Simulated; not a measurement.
Q: Successive ionisation energies (eV) of one element, from differences of total energies of ions in their ground configurations, starting at charge 66: 7487.1, 7648.4, 8087.9, 8224.5, 8358.8, 8536.7, 8675.8, 8812.6, 9095.6, 9239.3, 21443, 21807, 22165, 22650, 23023, 23389, 23895, 24240, 99154, 100613. All-electron calculation, non-relativistic Kohn-Sham, PBE, spin-polarised, spherical densities, point nucleus; open shells are filled with parallel spins first (spin-orbit coupling, left out, can overturn this in heavy ions); relativity is left out, which matters for an element this heavy. Program: a radial shooting solver on a logarithmic mesh with Libxc functionals. Which element is it?

A: Radon (Z = 86). The first species listed is Rn66+ in [Ar] 3d2, the last Rn85+ in 1s1.

Timing: 20 timed runs behind this needed 0.03 to 0.11 s of wall time each (median 0.08 s), on one thread (processor not recorded).
